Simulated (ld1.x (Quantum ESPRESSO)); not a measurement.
## Hf: excitation energies, all-electron against TM

ld1.x (Quantum ESPRESSO) 7.5 input, shortened:

```
&input
   title='Hf', zed=72., rel=1, dft='PBESOL', iswitch=3,
   config='[Xe] 4f14 5d2 6s2 6p0'
 /
 &inputp
   pseudotype=2, tm=.true., lloc=1,
   nlcc=.false.
 /
3
5S  1  0   2.00   0.00  2.00  2.00  0.0
5D  3  2   2.00   0.00  1.75  1.75  0.0
5P  2  1   6.00   0.00  1.35  1.35  0.0
 &test
   configts(1)='5s2 5p6 5d2 6s2 6p0'
 /
```

Occupied shells without a wave of their own: 6s. They enter only through the test configuration that unscreens the potential.

Energies are relative to the spin-unpolarised reference configuration 5s2 5p6 5d2 6s2 6p0; without spin polarisation the order of configurations can differ from experiment.

| valence configuration | charge | ΔE all-electron (eV) | error AE − PS (meV) |
| --- | --- | --- | --- |
| 5s2 5p6 5d2 6s1 6p0 | +1 | 8.008 | -832 |
| 5s2 5p6 5d2 6s0 6p0 | +2 | 22.171 | -2110 |
| 5s2 5p6 5d1 6s0 6p0 | +3 | 43.945 | -2928 |
| 5s2 5p5 5d2 6s2 6p0 | +1 | 41.057 | -54 |
| 5s2 5p6 5d3 6s0 6p0 | +1 | 10.006 | -1503 |
| 5s2 5p6 5d0 6s0 6p0 | +4 | 76.766 | -3958 |
| 5s2 5p6 5d1 6s2 6p1 | 0 | 2.008 | +30 |

Levels in the configuration 5s2 5p6 5d0 6s0 6p0:

| level | all-electron (eV) | pseudo (eV) |
| --- | --- | --- |
| 5s | -107.946 | -110.007 |
| 5p | -75.770 | -77.455 |

ld1.x printed “convergence not achieved” for 5 of the counted tests; their residual had stalled under 1e-8, short of the target of 1e-14. The 6s level has no wave, so the channel is fitted at the deeper level alone: the likely source of the large errors.

The potential misses its own reference levels by up to 0.7 eV.

Time and hardware: the run behind this took 3.8 s of wall time on one thread (processor not recorded).
